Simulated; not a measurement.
The numbers below are computed, except where a source is named.
Og, 118 electrons, occupied as [Rn] 5f14 6d10 7s2 7p6 (a chosen configuration; the ground configuration is not known).

Level of theory: Dirac Kohn-Sham, BLYP, spin-unpolarised, spherical densities, finite nucleus; Fermi nuclear charge, rms radius 6.14 fm (estimated from 0.836 A^(1/3) + 0.57 fm) (a radial shooting solver on a logarithmic mesh with Libxc functionals).

Energy parts (hartree):
part                        energy
total                  -54844.4129
kinetic                 83824.5684
electron-nucleus      -156976.7096
Hartree                 19095.3282
exchange-correlation     -787.6000

Orbitals (lengths in bohr, moments of r in powers of bohr; <r^-3> diverges for s and p1/2):
| orbital | occ. | eigenvalue (hartree) | <r^-3> | <r> |
|---|---|---|---|---|
| 1s1/2 | 2 | -8142.463 | - | 0.008826 |
| 2s1/2 | 2 | -1700.601 | - | 0.03612 |
| 2p1/2 | 2 | -1668.235 | - | 0.02737 |
| 2p3/2 | 4 | -1125.169 | 91150 | 0.04195 |
| 3s1/2 | 2 | -461.7980 | - | 0.09677 |
| 3p1/2 | 2 | -443.7007 | - | 0.08866 |
| 3p3/2 | 4 | -311.1525 | 25460 | 0.1147 |
| 3d3/2 | 4 | -280.5538 | 4630 | 0.09740 |
| 3d5/2 | 6 | -259.6144 | 2924 | 0.1042 |
| 4s1/2 | 2 | -135.9045 | - | 0.2079 |
| 4p1/2 | 2 | -126.5108 | - | 0.2024 |
| 4p3/2 | 4 | -88.06814 | 7657 | 0.2492 |
| 4d3/2 | 4 | -72.99281 | 1377 | 0.2400 |
| 4d5/2 | 6 | -67.19261 | 834.4 | 0.2518 |
| 4f5/2 | 6 | -47.49960 | 230.9 | 0.2306 |
| 4f7/2 | 8 | -45.76376 | 206.6 | 0.2361 |
| 5s1/2 | 2 | -37.53321 | - | 0.4077 |
| 5p1/2 | 2 | -33.13009 | - | 0.4111 |
| 5p3/2 | 4 | -21.68036 | 2278 | 0.4998 |
| 5d3/2 | 4 | -15.14942 | 377.4 | 0.5221 |
| 5d5/2 | 6 | -13.60077 | 223.8 | 0.5468 |
| 5f5/2 | 6 | -5.76141 | 49.36 | 0.6062 |
| 5f7/2 | 8 | -5.40146 | 43.49 | 0.6203 |
| 6s1/2 | 2 | -8.01074 | - | 0.8060 |
| 6p1/2 | 2 | -6.27750 | - | 0.8450 |
| 6p3/2 | 4 | -3.54123 | 515.6 | 1.056 |
| 6d3/2 | 4 | -1.43174 | 64.24 | 1.262 |
| 6d5/2 | 6 | -1.17611 | 36.26 | 1.344 |
| 7s1/2 | 2 | -0.98525 | - | 1.808 |
| 7p1/2 | 2 | -0.53154 | - | 2.091 |
| 7p3/2 | 4 | -0.19706 | 50.53 | 2.994 |

The highest occupied level is 7p3/2 at -5.362 eV. The density falls to 0.001 e/bohr^3 at r = 4.89 bohr.

Cost: the calculation behind this needed 3 s of wall time on one thread (processor not recorded).
